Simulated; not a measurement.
Species: Np. Configuration: [Rn] 5f4 6d1 7s2 (the NIST ground configuration).

All-electron calculation, Dirac Kohn-Sham, PBEsol, spin-unpolarised, spherical densities, finite nucleus; open shells fill j = l - 1/2 first; Fermi nuclear charge, rms radius 5.7436 fm. Program: a radial shooting solver on a logarithmic mesh with Libxc functionals.

Energy parts (eV):
part                       energy
total                  -785131.92
kinetic                 965579.34
electron-nucleus      -2030098.88
Hartree                 292476.61
exchange-correlation    -13089.00

Orbitals (lengths in bohr, moments of r in powers of bohr):
1s1/2: occ. 2; eigenvalue (eV) -118696.8; <1/r> 124.8
2s1/2: occ. 2; eigenvalue (eV) -22261.83; <1/r> 31.64
2p1/2: occ. 2; eigenvalue (eV) -21500.00; <1/r> 31.63
2p3/2: occ. 4; eigenvalue (eV) -17463.48; <1/r> 23.07
3s1/2: occ. 2; eigenvalue (eV) -5639.854; <1/r> 11.50
3p1/2: occ. 2; eigenvalue (eV) -5287.574; <1/r> 11.42
3p3/2: occ. 4; eigenvalue (eV) -4355.003; <1/r> 9.156
3d3/2: occ. 4; eigenvalue (eV) -3789.569; <1/r> 9.061
3d5/2: occ. 6; eigenvalue (eV) -3601.356; <1/r> 8.609
4s1/2: occ. 2; eigenvalue (eV) -1446.153; <1/r> 4.934
4p1/2: occ. 2; eigenvalue (eV) -1285.857; <1/r> 4.827
4p3/2: occ. 4; eigenvalue (eV) -1041.297; <1/r> 4.048
4d3/2: occ. 4; eigenvalue (eV) -784.0480; <1/r> 3.870
4d5/2: occ. 6; eigenvalue (eV) -739.1939; <1/r> 3.711
4f5/2: occ. 6; eigenvalue (eV) -400.8437; <1/r> 3.449
4f7/2: occ. 8; eigenvalue (eV) -389.0440; <1/r> 3.389
5s1/2: occ. 2; eigenvalue (eV) -323.1687; <1/r> 2.198
5p1/2: occ. 2; eigenvalue (eV) -260.2003; <1/r> 2.087
5p3/2: occ. 4; eigenvalue (eV) -201.4342; <1/r> 1.797
5d3/2: occ. 4; eigenvalue (eV) -108.7594; <1/r> 1.575
5d5/2: occ. 6; eigenvalue (eV) -100.0188; <1/r> 1.515
6s1/2: occ. 2; eigenvalue (eV) -49.2731; <1/r> 0.9259
6p1/2: occ. 2; eigenvalue (eV) -30.9657; <1/r> 0.8191
6p3/2: occ. 4; eigenvalue (eV) -21.4076; <1/r> 0.6950
5f5/2: occ. 4; eigenvalue (eV) -4.3258; <1/r> 0.9658
7s1/2: occ. 2; eigenvalue (eV) -4.2632; <1/r> 0.3130
5f7/2: occ. 0; eigenvalue (eV) -3.3735; <1/r> 0.9358
6d3/2: occ. 1; eigenvalue (eV) -2.4979; <1/r> 0.4161
6d5/2: occ. 0; eigenvalue (eV) -1.9926; <1/r> 0.3867

The highest occupied level is 6d3/2 at -2.498 eV. The configuration is held as typed, so some empty levels lie below it. For comparison, the ionisation energy in NIST's Atomic Spectra Database is 6.266 eV (measured). In exact Kohn-Sham theory the highest level is minus the ionisation energy, but local and semilocal functionals leave it too shallow, through self-interaction and a potential that decays too fast; potentials with the right tail come closer. The density falls to 0.001 e/bohr^3 at r = 5.32 bohr. The electron density at the nucleus is 6.745e+06 e/bohr^3.

Beside tabulated values, note that spin-unpolarised runs miss the spin-polarisation part of the exchange energy of open shells.

Run time: the run behind this took 0.22 s of wall time on one thread (processor not recorded).
